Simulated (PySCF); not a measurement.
PySCF input (CCSD(T)/cc-pVDZ):

```python
from pyscf import gto, scf, mp, cc as ccmod

mol = gto.M(
    atom='''
    Al    0.26089531    0.21329292    0.23677331
    O     1.18655868   -0.44770898   -0.94995563
    F    -1.43156761    0.08987376    0.50239912
    ''',
    basis='cc-pvdz',
    charge=-1,
    spin=1,
    verbose=4,
)

mf = scf.UHF(mol)
mf.conv_tol = 1e-10
mf.max_cycle = 100
mf.kernel()
mo, _, stable, _ = mf.stability(return_status=True)
if not stable:
    mf.kernel(mf.make_rdm1(mo, mf.mo_occ))
mp2 = mp.MP2(mf, frozen=7).run()
cc = ccmod.CCSD(mf, frozen=7)
cc.max_cycle = 100
cc.kernel()
et = cc.ccsd_t()
print(f'E(CCSD(T)) = {cc.e_tot + et:.9f}')
```

End of the output:

```
Extra cycle  E= -416.285025528026  delta_E= -2.05e-12  |g|= 8.23e-07  |ddm|= 1.9e-06
converged SCF energy = -416.285025528026  <S^2> = 0.76156347  2S+1 = 2.0115302
uhf_internal: lowest eigs of H = [0.0938607  0.18018108 0.20553648]
<class 'pyscf.scf.uhf.UHF'> wavefunction is stable in the internal stability analysis

******** <class 'pyscf.mp.ump2.UMP2'> ********
nocc = (np.int64(9), np.int64(8)), nmo = (39, 39)
frozen orbitals 7
E(UMP2) = -416.727235832786  E_corr = -0.44221030475954
E(SCS-UMP2) = -416.708819857859  E_corr = -0.423794329833117
E_corr(same-spin) = -0.123297733705766
E_corr(oppo-spin) = -0.318912571053773

******** <class 'pyscf.cc.uccsd.UCCSD'> ********
CC2 = 0
CCSD nocc = (np.int64(9), np.int64(8)), nmo = (39, 39)
frozen orbitals 7
max_cycle = 100
direct = 0
conv_tol = 1e-07
conv_tol_normt = 1e-06
diis_space = 6
diis_start_cycle = 0
diis_start_energy_diff = 1e+09
Init t2, MP2 energy = -0.442210313892513
Init E_corr(UCCSD) = -0.442210313893367
cycle = 1  E_corr(UCCSD) = -0.422468536715595  dE = 0.0197417772  norm(t1,t2) = 0.147842
cycle = 2  E_corr(UCCSD) = -0.441614483787804  dE = -0.0191459471  norm(t1,t2) = 0.0633206
cycle = 3  E_corr(UCCSD) = -0.439406010352474  dE = 0.00220847344  norm(t1,t2) = 0.0555127
cycle = 4  E_corr(UCCSD) = -0.44177252278521  dE = -0.00236651243  norm(t1,t2) = 0.0187697
cycle = 5  E_corr(UCCSD) = -0.442311235774784  dE = -0.00053871299  norm(t1,t2) = 0.00599434
cycle = 6  E_corr(UCCSD) = -0.442118582292098  dE = 0.000192653483  norm(t1,t2) = 0.00346689
cycle = 7  E_corr(UCCSD) = -0.442038059325496  dE = 8.05229666e-05  norm(t1,t2) = 0.0018086
cycle = 8  E_corr(UCCSD) = -0.442123812346834  dE = -8.57530213e-05  norm(t1,t2) = 0.00106325
cycle = 9  E_corr(UCCSD) = -0.442149814971575  dE = -2.60026247e-05  norm(t1,t2) = 0.000625022
cycle = 10  E_corr(UCCSD) = -0.442135633557773  dE = 1.41814138e-05  norm(t1,t2) = 0.000301208
cycle = 11  E_corr(UCCSD) = -0.442146768781735  dE = -1.1135224e-05  norm(t1,t2) = 0.000184347
cycle = 12  E_corr(UCCSD) = -0.442138057920806  dE = 8.71086093e-06  norm(t1,t2) = 0.000104905
cycle = 13  E_corr(UCCSD) = -0.442137278140211  dE = 7.79780595e-07  norm(t1,t2) = 5.1981e-05
cycle = 14  E_corr(UCCSD) = -0.442136163096913  dE = 1.1150433e-06  norm(t1,t2) = 3.15458e-05
cycle = 15  E_corr(UCCSD) = -0.442136085224935  dE = 7.78719788e-08  norm(t1,t2) = 1.53962e-05
cycle = 16  E_corr(UCCSD) = -0.44213626120736  dE = -1.75982425e-07  norm(t1,t2) = 8.77242e-06
cycle = 17  E_corr(UCCSD) = -0.442136578439629  dE = -3.17232269e-07  norm(t1,t2) = 4.56859e-06
cycle = 18  E_corr(UCCSD) = -0.442136486445392  dE = 9.19942375e-08  norm(t1,t2) = 2.41522e-06
cycle = 19  E_corr(UCCSD) = -0.442136588736418  dE = -1.02291026e-07  norm(t1,t2) = 1.68411e-06
cycle = 20  E_corr(UCCSD) = -0.442136563106584  dE = 2.56298339e-08  norm(t1,t2) = 1.17829e-06
cycle = 21  E_corr(UCCSD) = -0.442136568901471  dE = -5.79488635e-09  norm(t1,t2) = 6.18645e-07
UCCSD converged
E(UCCSD) = -416.7271620969275  E_corr = -0.4421365689014705
UCCSD(T) correction = -0.0127731604392465
E(CCSD(T)) = -416.739935257
```
